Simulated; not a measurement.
The numbers below are computed, except where a source is named.
Species: Rn5+. Configuration: [Hg] 6p1. Level of theory: Dirac Kohn-Sham, PBE, spin-unpolarised, spherical densities, point nucleus; open shells fill j = l - 1/2 first (a radial shooting solver on a logarithmic mesh with Libxc functionals).

Normalised radial functions P(r) = r R(r) (large component), r in bohr:

```
   r/bohr * 5p3/2 (the largest magnitude, 1.27, reaches the edge; | marks zero)
 0.002556                             *
 0.002952                             *
 0.003436                             *
 0.003969                             |*
  0.00462                             |*
 0.005336                             |*
 0.006212                             |*
 0.007174                             |*
 0.008351                             | *
 0.009645                             | *
  0.01123                             |  *
  0.01297                             |   *
   0.0151                             |   *
  0.01743                             |    *
   0.0203                             |     *
  0.02344                             |      *
  0.02729                             |      *
  0.03151                             |      *
  0.03669                             |      *
  0.04237                             |      *
  0.04932                             |    *
  0.05696                             |  *
  0.06632                             *
  0.07659                          *  |
  0.08916                       *     |
    0.103                    *        |
   0.1199                   *         |
   0.1384                   *         |
   0.1612                      *      |
   0.1861                            *|
   0.2167                             |    *
   0.2502                             |          *
   0.2913                             |              *
   0.3364                             |              *
   0.3917                             |         *
   0.4523                             |*
   0.5266                    *        |
   0.6081           *                 |
    0.708    *                        |
   0.8176  *                          |
   0.9519    *                        |
    1.099        *                    |
     1.28              *              |
    1.478                    *        |
    1.721                        *    |
    1.987                           * |
    2.313                            *|
    2.672                             *
     3.11                             *
    3.592                             *
    4.181                             *
    4.829                             *
    5.622                             *
    6.493                             *
```

5p3/2: eigenvalue -174.84 eV, 3 radial nodes at r = 0.0679, 0.193, 0.462 bohr, <r> = 0.893 bohr, 90 % of the charge inside 1.28 bohr.

Run time: the run behind this took 0.21 s on one thread (processor not recorded).
